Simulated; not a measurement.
Q: All-electron calculation, non-relativistic Kohn-Sham, PBE, spin-polarised, spherical densities, point nucleus; open shells are filled with parallel spins first (spin-orbit coupling, left out, can overturn this in heavy ions). Program: a radial shooting solver on a logarithmic mesh with Libxc functionals. Each species is in its NIST ground configuration. Rank Db3+, V3+, Nb3+, Ta3+ by mean radius of the outermost orbital (bohr), largest first.

A: Db3+ 2.00, Ta3+ 1.81, Nb3+ 1.69, V3+ 1.17.

Timing: 8 timed runs behind this took 0.13 to 0.33 s of wall time each (median 0.22 s), on one thread (processor not recorded).
